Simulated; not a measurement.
The numbers below are computed, except where a source is named.
Exchange energies: the exact (Fock) value of the Kohn-Sham orbitals and density-functional approximations, as 100 (|E| - |E exact|)/|E exact|, negative where the magnitude is too small. Species: Tc [Kr] 4d5 5s2; Fr [Rn] 7s1. Level of theory: non-relativistic Kohn-Sham, exchange-only B88, spin-polarised, spherical densities, point nucleus (a radial shooting solver on a logarithmic mesh with Libxc functionals). Every spin shell is full or empty, so the densities are truly spherical. Functionals are evaluated on that one density, not self-consistently.

functional             Tc        Fr
exact (hartree)  -124.256  -394.291
LDA                 -5.14     -3.70
B88                 +0.06     +0.02
PBEsol              -2.36     -1.78
revPBE              -0.24     -0.30
PW86                -0.07     -0.46
WC                  -0.89     -0.64
AM05                -4.76     -3.52
G96                 +0.36     +0.43
TPSS                -0.19     -0.49
MS2                 -0.50     -0.71

Time and hardware: of two timed runs behind this, the shorter needed 0.23 s of wall time and the longer 0.33 s, on one thread (processor not recorded).
